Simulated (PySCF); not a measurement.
C3H12BPSi.
Cartesian coordinates in Å at the PBE0-D3(BJ)/def2-SVP level; atoms count from 1:
```xyz
18
C3H12BPSi angstrom
B      3.839   -0.149    1.068
P      2.372    0.953    1.295
Si     0.591   -0.046    0.362
C     -0.929    1.031    0.665
C     -2.200    0.607   -0.074
C     -2.699   -0.781    0.301
H      3.713   -1.327    1.303
H      4.923    0.320    0.823
H      2.602    2.119    0.516
H      0.765   -0.272   -1.108
H      0.524   -1.373    1.044
H     -1.101    1.060    1.756
H     -0.651    2.060    0.380
H     -2.994    1.346    0.129
H     -2.022    0.652   -1.162
H     -1.964   -1.563    0.050
H     -3.632   -1.028   -0.228
H     -2.898   -0.855    1.382
```

Computed with core-valence-separated Tamm–Dancoff BHandHLYP/aug-pcX-1 (pcseg-1 on H, def2-SVPD on P, def2-SVPD on Si) in PySCF, non-relativistic, gas phase, PBE0-D3(BJ)/def2-SVP geometry. The energies are unshifted.

The lowest roots of each edge with f over 0.003 (five at most, numbered afresh; weaker and dark ones are left out), with transition dipoles (au) in the frame of the coordinates:

```csv
root,edge,E (eV),μx,μy,μz
1,C,285.19,0.0247,-0.0187,-0.0206
2,C,285.30,0.0127,0.0318,-0.0034
3,C,285.31,0.0256,0.0283,0.0135
4,C,285.60,0.0202,-0.0293,0.0227
5,C,285.85,0.0324,-0.0096,-0.0203
6,B,185.67,-0.0210,-0.0228,-0.1331
7,B,191.06,-0.0239,-0.0163,0.0054
8,B,191.30,-0.0316,-0.0174,0.0102
9,B,191.59,0.0285,-0.0624,0.0087
10,B,191.75,0.0017,-0.0252,-0.0055
```

Q: What are the oscillator strengths?

A: f = (2/3) ΔE |μ|², with ΔE in hartree (27.2114 eV):

```json
{"root": "1", "ΔE (Eh)": "10.4806", "|μ|² (au)": "0.001384", "f": "0.010", "core hole on": "C4"}
{"root": "2", "ΔE (Eh)": "10.4847", "|μ|² (au)": "0.001184", "f": "0.008", "core hole on": "C6"}
{"root": "3", "ΔE (Eh)": "10.4850", "|μ|² (au)": "0.001638", "f": "0.011", "core hole on": "C4"}
{"root": "4", "ΔE (Eh)": "10.4954", "|μ|² (au)": "0.001782", "f": "0.012", "core hole on": "C5"}
{"root": "5", "ΔE (Eh)": "10.5048", "|μ|² (au)": "0.001554", "f": "0.011", "core hole on": "C6"}
{"root": "6", "ΔE (Eh)": "6.8231", "|μ|² (au)": "0.018676", "f": "0.085", "core hole on": "B1"}
{"root": "7", "ΔE (Eh)": "7.0213", "|μ|² (au)": "0.000866", "f": "0.004", "core hole on": "B1"}
{"root": "8", "ΔE (Eh)": "7.0300", "|μ|² (au)": "0.001405", "f": "0.007", "core hole on": "B1"}
{"root": "9", "ΔE (Eh)": "7.0409", "|μ|² (au)": "0.004782", "f": "0.022", "core hole on": "B1"}
{"root": "10", "ΔE (Eh)": "7.0466", "|μ|² (au)": "0.000668", "f": "0.003", "core hole on": "B1"}
```

Q: Molecules are fixed in this frame and the field points along x. What effective strengths 3 f cos²θ do the roots have (θ between field and μ)?

A: root 1 (C4): 0.013, root 2 (C6): 0.003, root 3 (C4): 0.014, root 4 (C5): 0.009, root 5 (C6): 0.022, root 6 (B1): 0.006, root 7 (B1): 0.008, root 8 (B1): 0.014, root 9 (B1): 0.011, root 10 (B1): 0.000. Root 5 is the strongest. Averaged over all orientations cos²θ is 1/3, which gives f back.

Hardware: an Arm Neoverse V1 with one thread, on a shared host. Cost: 27 s, 0.95 GiB resident at most.

One conformer stands for the species.
